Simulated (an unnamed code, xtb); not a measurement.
Bond length: GFN2-xTB against PBE0 for 12 species with C–H bonds (Å; each level at its own relaxed geometries; xtb for GFN2-xTB; the unnamed code for the rest; where no basis is named, def2-TZVP; DFT functionals carry a dispersion term only where D3 is named).

| species | quantity | GFN2-xTB | PBE | PBE0 | GFN2-xTB − PBE0 |
|---|---|---|---|---|---|
| SiF3(CH3), singlet | mean C–H bond | 1.087 | 1.099 | 1.092 | -0.005 |
| C5H10Si (SMILES C#C[Si](C)(C)C), singlet | mean C–H bond | 1.083 | 1.097 | 1.090 | -0.007 |
| C2H11NSi2 (SMILES C[SiH2][SiH2]CN), singlet | mean C–H bond | 1.091 | 1.102 | 1.095 | -0.004 |
| C2H9NSi2 (SMILES N[C@@H]1C[SiH2][SiH2]1), singlet | mean C–H bond | 1.093 | 1.103 | 1.096 | -0.003 |
| C2H7FSi (SMILES FCC[SiH3]), singlet | mean C–H bond | 1.093 | 1.102 | 1.095 | -0.002 |
| C2H8Cl2Si2 (SMILES [SiH3]C([SiH3])C(Cl)Cl), singlet | mean C–H bond | 1.094 | 1.101 | 1.093 | 0.000 |
| C2H10Si2 (SMILES C[SiH2]C[SiH3]), singlet | mean C–H bond | 1.088 | 1.101 | 1.094 | -0.006 |
| [C4H5Si]+, singlet | mean C–H bond | 1.078 | 1.090 | 1.083 | -0.005 |
| C2H8Ge2 (SMILES [GeH3]/[CH]=[CH]/[GeH3]), singlet | mean C–H bond | 1.085 | 1.097 | 1.090 | -0.005 |
| AlCl(CH3)2, singlet | mean C–H bond | 1.094 | 1.101 | 1.094 | 0.000 |
| CH9NSi2 (SMILES C[Si@H](N)[SiH3]), singlet | mean C–H bond | 1.086 | 1.100 | 1.093 | -0.007 |
| C2H9ClSi2 (SMILES [SiH3][SiH2]CCCl), singlet | mean C–H bond | 1.091 | 1.099 | 1.092 | -0.002 |

Over these rows GFN2-xTB lies below PBE0 in 10; in the other two the difference rounds to 0.000 Å. Mean signed difference -0.004 Å (median -0.004), mean absolute 0.004 Å. Range: -0.007 (C5H10Si (SMILES C#C[Si](C)(C)C), singlet) to +0.000 (C2H8Cl2Si2 (SMILES [SiH3]C([SiH3])C(Cl)Cl), singlet); nearest: C2H8Cl2Si2 (SMILES [SiH3]C([SiH3])C(Cl)Cl), singlet; AlCl(CH3)2, singlet.

PBE0 is itself an approximate functional, so these are differences between two approximations. How the rows were picked: each rests on the lowest structure that PBE0 found for a species, here main-group singlets alone whose bonds of this kind lie within 0.06 Å of each other, and only if it has the bonds drawn (isomer and cluster sets apart). 195 such values of this class stand on points that pass the checks (modes over 15 cm⁻¹, clear bonding, no singlet with degenerate open orbitals and, where defined, T1 under 0.022 for singlets or 0.03 for open shells and <S²> within 0.1 of the pure value); species with a large T1 in CCSD(T) are not taken. For 132 of them GFN2-xTB reaches like points (same bonds, angles within 12°, torsions within 30°, angle sums at three-coordinate atoms within 8°) that pass too; the other 63 are left out, so the spread may be understated. These 12, one a species, are a random draw from those not tabulated elsewhere. Differences are taken before rounding.
